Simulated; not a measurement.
Gas-phase reaction R1 → P1 + P2, each structure at its B3LYP-D3(BJ)/def2-TZVP stationary point, reached from a drawn start (curvature not checked).
R1, Cl4H3NSi (SMILES Cl[Si](Cl)(Cl)Cl.N) (charge 0, multiplicity 1):
```xyz
9

Si    -0.00008    -0.00010    -1.58432
N     -0.00019     0.00000     1.76346
H      0.41249     0.84973     2.13109
H     -0.94142    -0.06761     2.13343
H      0.52984    -0.78145     2.13218
Cl    -0.00007    -0.00034    -3.62931
Cl     1.93639     0.14646    -0.98205
Cl    -1.09548     1.60353    -0.98220
Cl    -0.84159    -1.75033    -0.98228
```
P1, Cl3H2NSi (SMILES N[Si](Cl)(Cl)Cl) (charge 0, multiplicity 1):
```xyz
7

Si    -0.334    -0.287    -0.355
N      0.707     0.441     0.755
H      1.586     0.837     0.462
H      0.355     0.852     1.605
Cl     0.782    -1.440    -1.618
Cl    -1.411     1.012    -1.527
Cl    -1.686    -1.415     0.679
```
P2: HCl (SMILES Cl), charge 0, multiplicity 1.

P less R. No zero-point or thermal terms. One arrangement of each flexible species, with no search for the lowest. No counterpoise correction.

Cores are frozen in the correlated methods.

Codes used: the program. No computed number here is a measurement.

Total energies in hartree:

```csv
structure,PBE/def2-TZVPPD,B3LYP/def2-TZVPPD,CCSD(T)/aug-cc-pV(D+d)Z
R1,-2186.190188,-2187.233008,-2184.373372
P1,-1725.549781,-1726.388188,-1724.082725
P2,-460.629111,-460.837754,-460.279683
```

**Question.** Work out the reaction energy at each level in kJ/mol (1 hartree = 2625.49964 kJ/mol), and say how far PBE/def2-TZVPPD lies from CCSD(T)/aug-cc-pV(D+d)Z.

**Answer.** 
- PBE/def2-TZVPPD: (-1725.549781) + (-460.629111) − (-2186.190188) = 0.011296 hartree = 29.7 kJ/mol
- B3LYP/def2-TZVPPD: (-1726.388188) + (-460.837754) − (-2187.233008) = 0.007066 hartree = 18.6 kJ/mol
- CCSD(T)/aug-cc-pV(D+d)Z: (-1724.082725) + (-460.279683) − (-2184.373372) = 0.010964 hartree = 28.8 kJ/mol
PBE/def2-TZVPPD less CCSD(T)/aug-cc-pV(D+d)Z: 0.9 kJ/mol. CCSD(T)/aug-cc-pV(D+d)Z is the level counted from, the highest shown, and no exact or measured value.
